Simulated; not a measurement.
Values are calculated unless marked as measured or tabulated.
Species: the cadmium ion Cd4+. Configuration: [Ar] 3d10 4s2 4p5.5 4d8 5p0.5 (fractional occupations, a model configuration). Code: a radial shooting solver on a logarithmic mesh with Libxc functionals. Model: scalar-relativistic Kohn-Sham, r2SCAN, spin-unpolarised, spherical densities, finite nucleus; meta-GGA in the generalised Kohn-Sham scheme; Fermi nuclear charge, rms radius 4.6087 fm.

Normalised radial functions P(r) = r R(r), r in bohr:

```
   r/bohr * 4s (the largest magnitude, 1.24, reaches the edge; | marks zero)
  0.00188                             | *
 0.002171                             | *
 0.002507                             | *
 0.002895                             |  *
 0.003371                             |  *
 0.003893                             |  *
 0.004496                             |   *
 0.005192                             |   *
 0.005996                             |   *
 0.006981                             |    *
 0.008062                             |    *
  0.00931                             |     *
  0.01075                             |     *
  0.01252                             |     *
  0.01446                             |     *
   0.0167                             |     *
  0.01928                             |     *
  0.02227                             |    *
  0.02592                             |   *
  0.02994                             |  *
  0.03457                             |*
  0.03993                            *|
  0.04611                          *  |
  0.05368                        *    |
    0.062                      *      |
   0.0716                    *        |
  0.08269                   *         |
   0.0955                   *         |
   0.1112                     *       |
   0.1284                        *    |
   0.1483                            *|
   0.1713                             |   *
   0.1978                             |        *
   0.2302                             |            *
   0.2659                             |              *
   0.3071                             |             *
   0.3546                             |        *
   0.4096                             | *
   0.4768                      *      |
   0.5507             *               |
    0.636      *                      |
   0.7345  *                          |
   0.8482  *                          |
   0.9875     *                       |
     1.14          *                  |
    1.317                *            |
    1.521                     *       |
    1.771                         *   |
    2.045                           * |
    2.362                            *|
    2.727                             *
     3.15                             *
    3.667                             *
    4.235                             *
    4.891                             *
    5.648                             *
    6.523                             *
    7.594                             *
     8.77                             *
    10.13                             *
```

4s: eigenvalue -166.94 eV, 3 radial nodes at r = 0.0381, 0.153, 0.425 bohr, <r> = 0.870 bohr, 90 % of the charge inside 1.26 bohr.

Run time: the calculation behind this took 0.15 s on one thread (processor not recorded).
